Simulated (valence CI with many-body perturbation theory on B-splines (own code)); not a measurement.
# No LXXXIX: electric-dipole lines

Method: valence CI with perturbative core correlation (CI+MBPT): four valence electrons over a frozen Dirac-Fock core [Ne], radial functions for each j: 11 s, 11 p, 9 d, 7 f, 5 g, 2 h, 1 i, with the one-electron correlation potential Σ1 (screened to all orders), the two-electron term Σ2, the three-electron term Σ3, Breit, model QED; selected single and double excitations, second order for the rest (own B-spline code, finite nucleus).

No measured spectrum was set against this ion. As an estimate, large intervals hold to a few tenths of a per cent, small ones and those within an open d or f shell to about a per cent.

Lines 1 to 50 of 275 in falling wavelength, among levels below 4747.6 eV, chosen from the strongest by gf and those to the six lowest levels. Wavelengths and rates use the calculated energies. Electric multipoles are in the length gauge, E1 and E2 with the static RPA response of the core. Weak lines are less certain than strong ones. Lines between different terms over intervals too small for the method are left out, as are lines whose strength nearly cancels. The highest levels of a list are the least certain.

Levels are named by their leading jj configuration (3d3/2^4 stands for four electrons in 3d with j = 3/2), which in mixed levels can hold well under half, so a name can repeat and another be missing. Letters in brackets count levels of one name in rising energy.

```tsv
λ vac (nm)	Upper	Lower	A (s⁻¹)	log gf	Branch %
5.791	(3p1/2^2 3p3/2 3d3/2) J=3	(3s 3p1/2 3p3/2 3d3/2) J=2 [f]	9.15e+09	-1.49	0.0
5.352	(3s 3p1/2^2 3d3/2) J=2	(3s^2 3p1/2 3d3/2) J=1	1.42e+10	-1.51	10.3
5.060	(3s 3p1/2 3p3/2 3d3/2) J=4	(3s^2 3p3/2 3d3/2) J=3	2.45e+10	-1.07	14.0
5.039	(3s 3p1/2 3d3/2^2) J=3	(3s 3p1/2 3p3/2 3d3/2) J=2 [e]	1.47e+10	-1.41	1.2
4.670	(3s 3p1/2 3p3/2 3d5/2) J=4 [b]	(3s^2 3p3/2 3d5/2) J=3	1.48e+10	-1.36	0.3
4.562	(3s 3p1/2 3d3/2^2) J=2 [b]	(3s 3p1/2 3p3/2 3d3/2) J=2 [f]	2.35e+10	-1.44	0.0
4.541	(3s 3p1/2 3p3/2 3d3/2) J=1 [c]	(3s^2 3p3/2 3d3/2) J=1	3.16e+10	-1.53	0.1
4.510	(3s 3p1/2 3p3/2 3d3/2) J=3 [a]	(3s 3p1/2 3p3/2^2) J=2 [b]	1.43e+10	-1.52	0.9
4.490	(3s 3p1/2 3p3/2 3d5/2) J=5	(3s^2 3p3/2 3d5/2) J=4	4.89e+10	-0.79	94.6
4.451	(3s 3p1/2 3p3/2^2) J=3	(3s^2 3p3/2^2) J=2	3.97e+10	-1.08	0.6
4.416	(3s 3p1/2^2 3p3/2) J=2	(3s^2 3p1/2 3p3/2) J=2	3.02e+10	-1.36	41.9
4.393	(3s 3p1/2 3p3/2 3d5/2) J=4 [c]	(3s^2 3p3/2 3d5/2) J=3	3.63e+10	-1.02	0.2
4.335	(3s 3p1/2 3d3/2^2) J=3	(3s 3p1/2 3p3/2 3d3/2) J=3 [c]	1.83e+10	-1.44	1.4
4.330	(3s 3p1/2 3p3/2 3d5/2) J=2 [c]	(3s^2 3p3/2 3d5/2) J=1	2.99e+10	-1.38	0.4
4.328	(3s 3p1/2 3p3/2 3d5/2) J=3 [b]	(3s^2 3p3/2 3d5/2) J=2	4.94e+10	-1.01	0.7
4.290	(3s 3p1/2 3p3/2 3d5/2) J=1 [c]	(3s^2 3p3/2 3d5/2) J=1	5.04e+10	-1.38	0.9
4.275	(3s 3p1/2^2 3d5/2) J=3	(3s^2 3p1/2 3d5/2) J=3	4.27e+10	-1.09	2.7
4.275	(3s 3p1/2 3p3/2 3d3/2) J=3 [c]	(3s^2 3p3/2 3d3/2) J=3	5.41e+10	-0.98	0.1
4.230	(3s 3p1/2^2 3p3/2) J=2	(3s^2 3p1/2 3p3/2) J=1	4.18e+10	-1.25	58.0
4.229	(3p1/2^2 3p3/2 3d3/2) J=1	(3s 3p1/2 3p3/2 3d3/2) J=1 [c]	5.53e+10	-1.35	0.4
4.217	(3s 3p1/2^2 3d5/2) J=3	(3s^2 3p1/2 3d5/2) J=2	6.64e+10	-0.91	4.2
4.164	(3s 3p1/2 3p3/2 3d3/2) J=2 [b]	(3s 3p1/2 3p3/2^2) J=1 [a]	3.51e+10	-1.34	0.2
4.144	(3s 3p1/2 3p3/2 3d5/2) J=2 [b]	(3s^2 3p3/2 3d5/2) J=2	4.41e+10	-1.25	0.4
4.144	(3p1/2^2 3p3/2 3d3/2) J=2	(3s 3p1/2 3p3/2 3d3/2) J=3 [b]	3.63e+10	-1.33	0.2
4.122	(3s 3p1/2^2 3d3/2) J=1	(3s^2 3p1/2 3d3/2) J=2	8.27e+10	-1.20	61.4
4.091	(3s 3p1/2 3p3/2 3d3/2) J=2 [b]	(3s 3p1/2 3p3/2^2) J=2 [b]	4.06e+10	-1.29	0.3
4.079	(3s 3p1/2 3p3/2 3d5/2) J=2 [c]	(3s^2 3p3/2 3d5/2) J=3	4.33e+10	-1.27	0.5
4.078	(3p1/2^2 3p3/2 3d3/2) J=3	(3s 3p1/2 3p3/2 3d3/2) J=2 [d]	2.75e+10	-1.32	0.0
4.054	(3s 3p1/2 3p3/2 3d5/2) J=2 [d]	(3s^2 3p3/2 3d5/2) J=1	3.72e+10	-1.34	0.1
4.050	(3s 3p1/2 3p3/2 3d5/2) J=3 [d]	(3s^2 3p3/2 3d5/2) J=3	4.99e+10	-1.07	0.1
4.041	(3s 3p1/2^2 3d3/2) J=1	(3s 3p1/2^2 3p3/2) J=1	3.43e+10	-1.60	25.4
4.034	(3s 3p1/2 3p3/2^2) J=2 [b]	(3s^2 3p3/2^2) J=2	6.11e+10	-1.13	0.3
4.000	(3s 3p1/2 3p3/2 3d5/2) J=4 [b]	(3s^2 3p3/2 3d5/2) J=4	2.72e+10	-1.23	0.6
3.967	(3s 3p1/2^2 3d5/2) J=2	(3s^2 3p1/2 3d5/2) J=3	9.60e+10	-0.95	5.7
3.966	(3s 3p1/2 3p3/2^2) J=1 [a]	(3s^2 3p3/2^2) J=2	5.18e+10	-1.44	0.4
3.965	(3s 3p1/2^2 3p3/2) J=1	(3s^2 3p1/2 3p3/2) J=2	8.95e+10	-1.20	1.1
3.963	(3s 3p1/2^2 3d3/2) J=2	(3s^2 3p1/2 3d3/2) J=2	7.28e+10	-1.07	52.6
3.961	(3p1/2^2 3p3/2 3d3/2) J=3	(3s 3p1/2 3p3/2 3d3/2) J=3 [c]	6.06e+10	-1.00	0.1
3.960	(3s 3p1/2 3d3/2^2) J=3	(3s 3p1/2 3p3/2 3d3/2) J=2 [c]	2.40e+10	-1.40	1.9
3.946	(3p1/2^2 3p3/2 3d3/2) J=1	(3p1/2^2 3p3/2^2) J=0	4.48e+10	-1.50	0.4
3.934	(3s 3p1/2 3p3/2 3d3/2) J=1 [d]	(3s^2 3p3/2 3d3/2) J=2	4.32e+10	-1.52	0.0
3.934	(3p1/2^2 3p3/2 3d3/2) J=2	(3s 3p1/2 3p3/2 3d3/2) J=2 [c]	6.95e+10	-1.09	0.3
3.917	(3s 3p1/2^2 3d5/2) J=2	(3s^2 3p1/2 3d5/2) J=2	2.50e+10	-1.54	1.5
3.890	(3s^2 3p1/2 3d3/2) J=2	(3s^2 3p1/2 3p3/2) J=2	2.77e+10	-1.50	99.9
3.888	(3s 3p1/2^2 3d3/2) J=2	(3s 3p1/2^2 3p3/2) J=1	2.61e+10	-1.53	18.9
3.882	(3s 3p1/2 3p3/2 3d3/2) J=2 [c]	(3s 3p1/2 3p3/2^2) J=2 [b]	5.90e+10	-1.18	0.3
3.849	(3p1/2^2 3p3/2^2) J=0	(3s 3p1/2 3p3/2^2) J=1 [a]	1.86e+11	-1.38	1.1
3.848	(3p1/2^2 3p3/2 3d3/2) J=1	(3s 3p1/2 3p3/2 3d3/2) J=2 [c]	4.46e+10	-1.53	0.4
3.840	(3s 3p1/2 3d3/2^2) J=2 [a]	(3s 3p1/2 3p3/2 3d3/2) J=3 [a]	4.36e+10	-1.32	1.9
3.833	(3s 3p1/2 3p3/2 3d5/2) J=2 [d]	(3s^2 3p3/2 3d5/2) J=3	3.17e+10	-1.46	0.1
```

Problem. How does gf follow from A for the line at 4.122 nm?

Solution. gf = 1.4992 × (2J+1)_upper × A / σ², with σ = 2426078 cm⁻¹ and 2J+1 = 3: gf = 0.0632.

The calculation behind this needed 3.2 min (wall time) on one thread of Intel Xeon Platinum 8488C (Sapphire Rapids). The host was shared with other jobs, which can slow a run.
